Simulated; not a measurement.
Hs VIII, 101 electrons, occupied as [Rn] 5f14 6d1. Method: Dirac Kohn-Sham, PBEsol, spin-unpolarised, spherical densities, finite nucleus; open shells fill j = l - 1/2 first; Fermi nuclear charge, rms radius 5.97 fm (estimated from 0.836 A^(1/3) + 0.57 fm); computed with a radial shooting solver on a logarithmic mesh with Libxc functionals.

Unscreened Slater integrals over Kohn-Sham orbitals (cm^-1). Large and small components are both included. Empty in this configuration: 6d5/2.

integral          value
F0(6d3/2,6d3/2)  126340
F2(6d3/2,6d3/2)   69473
F0(6d3/2,6p3/2)  137040
F2(6d3/2,6p3/2)   72954
G1(6d3/2,6p3/2)   88667
G3(6d3/2,6p3/2)   56427
F0(6d3/2,5f7/2)  152720
F2(6d3/2,5f7/2)   52535
G3(6d3/2,5f7/2)   18908
G5(6d3/2,5f7/2)   15103
F0(6d3/2,5f5/2)  153270
F2(6d3/2,5f5/2)   51480
G1(6d3/2,5f5/2)   20127
G3(6d3/2,5f5/2)   17824
F0(6d3/2,6d5/2)  123790
F2(6d3/2,6d5/2)   67992
G2(6d3/2,6d5/2)   67704
G4(6d3/2,6d5/2)   46409
F0(6p3/2,6p3/2)  152420
F2(6p3/2,6p3/2)   84344
F0(6p3/2,5f7/2)  177770
F2(6p3/2,5f7/2)   72235
G2(6p3/2,5f7/2)   35269
G4(6p3/2,5f7/2)   28142
F0(6p3/2,5f5/2)  178650
F2(6p3/2,5f5/2)   71152
G2(6p3/2,5f5/2)   33208
G4(6p3/2,5f5/2)   26759
F0(6p3/2,6d5/2)  133530
F2(6p3/2,6d5/2)   69799
G1(6p3/2,6d5/2)   81772
G3(6p3/2,6d5/2)   52195
F0(5f7/2,5f7/2)  246900
F2(5f7/2,5f7/2)  125460
F4(5f7/2,5f7/2)   83341
F6(5f7/2,5f7/2)   61791
F0(5f7/2,5f5/2)  249760
F2(5f7/2,5f5/2)  126840
F4(5f7/2,5f5/2)   84261
G2(5f7/2,5f5/2)  126500
G4(5f7/2,5f5/2)   84076
G6(5f7/2,5f5/2)   62351
F0(5f7/2,6d5/2)  147600
F2(5f7/2,6d5/2)   48713
F4(5f7/2,6d5/2)   25379
G1(5f7/2,6d5/2)   18254
G3(5f7/2,6d5/2)   16437
G5(5f7/2,6d5/2)   13275
F0(5f5/2,5f5/2)  252730
F2(5f5/2,5f5/2)  128370
F4(5f5/2,5f5/2)   85326
F0(5f5/2,6d5/2)  148110
F2(5f5/2,6d5/2)   47703
F4(5f5/2,6d5/2)   24553
G1(5f5/2,6d5/2)   16885
G3(5f5/2,6d5/2)   15492
G5(5f5/2,6d5/2)   12586
F0(6d5/2,6d5/2)  121450
F2(6d5/2,6d5/2)   66895
F4(6d5/2,6d5/2)   45853

The calculation behind this took 0.16 s of wall time on one thread (processor not recorded).
